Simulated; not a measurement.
Seven cases of atomisation energy with Al to Br (electronic energies, kcal/mol); geometries: B3LYP-D3(BJ)/def2-TZVP. The cases were drawn at random from those of this class that have a high level and all functionals, leaving out states under which another spin lies or may lie. Left out are anions, K, Ca, elements past Kr, ionisation of Li, Na and Mg, pi-pi* triplets of linear molecules and other triplets made from a closed-shell parent. Runs that doubt their state, and full CI more than 15 mEh from coupled cluster, are set aside; a case stays where another high level and all functionals remain. AFQMC serves as high level only in triple zeta or larger, with a steady walk, a bar under 0.8 kcal/mol and agreement with other high levels or trials where they ran; where none ran, an unstable determinant or (outside 3d species) a high T1 diagnostic also bars it, so strongly correlated cases are thinned. No case was kept or dropped by the size of a functional's miss. High levels with a bar over 0.5 kcal/mol are left out too, and the seventh case lies inside the range of the six. Affinities count positive where energy is released, gaps as the second state minus the first. r2SCAN is by the program in def2-TZVPD. High levels: P = CCSD(T)/CBS(cc-pV(T+d)Z,cc-pV(Q+d)Z) + [CCSDT(Q) - CCSD(T)]/cc-pV(D+d)Z + core + X2C; Q = CCSD(T)/CBS(cc-pVQZ,cc-pV5Z) + [CCSDT(Q) - CCSD(T)]/cc-pVTZ + [CCSDTQ - CCSDT(Q)]/cc-pVDZ; R = CCSD(T)/CBS(cc-pVTZ,cc-pVQZ) + [CCSDT(Q) - CCSD(T)]/cc-pVDZ; S = CCSD(T)/CBS(cc-pVTZ,cc-pVQZ) + [CCSDT(Q) - CCSD(T)]/cc-pVTZ. UHF or UKS for unpaired electrons; spin-orbit terms are left out. Correlated methods leave the cores frozen (noble-gas shells, and filled d and f shells in the p block). Rows without X2C or -DK are non-relativistic. CBS(X,Y): correlation extrapolated as X^-3, Hartree-Fock from the larger set (Q,5: extrapolated as (X+1)exp(-9√X)). A bracket is a step between two methods taken in the basis named. Functionals run without relativity, which enters their misses. '+ core + X2C': CCSD(T) terms for core correlation (cc-pwCVTZ, 1s frozen past Ne) and scalar relativity (cc-pVTZ-DK). Where a partner has so few electrons that a lower coupled-cluster level is exact, that level stands in.

```
case                                         r2SCAN  level  high level
-------------------------------------------  ------  -----  ----------
CH4FSi (SMILES C[SiH]F, doublet)              591.0      P       590.0
H4SiNO (SMILES [NH][SiH2]O, doublet)          541.7      P       544.2
CH5BP (SMILES C[B]P, doublet)                 626.4      P       617.7
H3GeO2 (SMILES [OH][GeH][OH], doublet)        459.9      R       462.0
BAsH6 (SMILES B.[AsH3])                       523.3      S       518.1
GeNH3 (SMILES [NH2][GeH])                     342.9      Q       345.1
CH4NSi (SMILES N(/[SiH3])=[C]\[H], doublet)   559.4      P    withheld
```

Question: Fit a straight line from r2SCAN to the high level over the first six rows by least squares, predict the seventh, and compare with the calculation.

Answer: Means: r2SCAN 514.20, high level 512.85. Sxx = 51618.3, Sxy = 50095.9, slope 0.9705, intercept +13.82 kcal/mol; residual standard deviation 4.0 kcal/mol. Seventh row: 0.9705·(559.4) +13.82 = 556.7 kcal/mol. The calculation gave 559.6 kcal/mol: the line differs from it by -2.9, r2SCAN itself by -0.2.
